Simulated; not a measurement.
All-electron atom: Fr XLI in [Kr] 4d9 4f1 5p1 (not the ground configuration). All-electron calculation, Dirac Kohn-Sham, BLYP, spin-unpolarised, spherical densities, point nucleus; open shells fill j = l - 1/2 first. Program: a radial shooting solver on a logarithmic mesh with Libxc functionals.

Radial electron density D(r) = 4 pi r^2 rho(r):

```
   r/bohr * D(r) (the largest magnitude, 164, reaches the edge; | marks zero)
 0.001106 |      *
 0.001429 |        *
 0.001845 |            *
 0.002384 |                *
 0.003079 |                      *
 0.004009 |                            *
 0.005179 |                                   *
  0.00669 |                                        *
 0.008642 |                                           *
  0.01125 |                                           *
  0.01454 |                                        *
  0.01878 |                                      *
  0.02426 |                                        *
  0.03133 |                                               *
   0.0408 |                                                      *
   0.0527 |                                                     *
  0.06808 |                                              *
  0.08794 |                                            *
   0.1145 |                                                  *
   0.1479 |                                              *
   0.1911 |                             *
   0.2468 |                      *
   0.3188 |                        *
   0.4151 |                *
   0.5363 |     *
   0.6927 |*
   0.8948 *
    1.165 *
    1.505 *
```

D(r) has 4 maxima, at r = 0.00974, 0.0456, 0.123, 0.311 bohr, and minima at 0.0195, 0.0812, 0.239 bohr, inside which lie 2.05, 11.06, 29.34 electrons.

The run behind this took 0.12 s of wall time on one thread (processor not recorded).
